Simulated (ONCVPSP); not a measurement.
curium (Cm), ONCV: configuration errors across variants

```
Element                 : curium
Generator               : ONCVPSP 4.0.1
Type                    : optimised norm-conserving Vanderbilt (ONCV)
Functional              : LDA (Perdew-Wang 92)
Relativity              : scalar-relativistic
Frozen core             : [Xe] 4f14 5d10
Valence charge          : 18
Reference configuration : 5f7 6s2 6p6 6d2 7s1
Partial waves           : 6s+7s: rc 2.10 bohr, ncon 4, nbas 7, qcut 6.7 1/bohr, 2 projectors; 6p: rc 1.90 bohr, ncon 4, nbas 7, qcut 4.8 1/bohr, 2 projectors, debl 4 Ha; 6d: rc 3.10 bohr, ncon 4, nbas 9, qcut 4.9 1/bohr, 2 projectors, debl 2.7 Ha; 5f: rc 1.35 bohr, ncon 5, nbas 9, qcut 13.4 1/bohr, 1 projector
Local potential         : polynomial inside 1.15 bohr (lpopt 5, dvloc0 0 Ha)
Core correction         : Teter function, fcfact 3.75, rcfact 1.75
```

All-electron excitation energies from the reference (eV): (1) 5f7 6s2 6p6 6d1 7s2 -2.595; (2) 5f7 6s2 6p6 6d1 7s1 4.785; (3) 5f7 6s2 6p6 6d1 7s0 17.924; (4) 5f7 6s2 6p6 6d1.5 7s1.5 -1.314.

A true bound ghost makes a file unfit for plane-wave use even where its test errors are small: the radial tests pick states by their node count and pass the ghost by.

Errors AE − PS in meV (a dash: test not solved or not reliable):

| change | (1) | (2) | (3) | (4) | bound ghosts | GHOST(+) flags above zero |
| --- | --- | --- | --- | --- | --- | --- |
| base | -2.9 | -5.3 | -13 | +0.2 | s | p, d |
| f: rc 0.9; local potential polynomial inside 0.90 bohr (lpopt 5, dvloc0 0 Ha) | -3.0 | -5.6 | -14 | +0.2 | s, p, d | s |
| f: rc 1.08; local potential polynomial inside 1.08 bohr (lpopt 5, dvloc0 0 Ha) | -2.8 | -5.2 | -13 | +0.2 | s, p | d |
| f: rc 1.16 | -2.9 | -5.3 | -13 | +0.2 | s | p, d |
| f: rc 1.3 | -2.9 | -5.3 | -13 | +0.2 | s | p, d |
| f: rc 1.4 | -2.9 | -5.3 | -13 | +0.2 | s | p, d |
| f: rc 1.52 | -2.9 | -5.3 | -13 | +0.2 | s | p, d |
| f: rc 1.64 | -2.9 | -5.1 | -13 | +0.2 | s | p, d |
| f: rc 1.88 | -2.8 | -5.0 | -13 | +0.2 | s | p, d |
| f: rc 2 | -2.7 | -4.7 | -12 | +0.2 | s | p, d |

Q: Give the same row for: f: rc 1.74.

A: -2.8, -5.0, -13, +0.2; bound ghosts: s; GHOST(+) flags above zero: p, d.

Run times: 10 timed runs behind this took 5.3 to 5.5 s of wall time each (median 5.4 s), on one thread (processor not recorded).
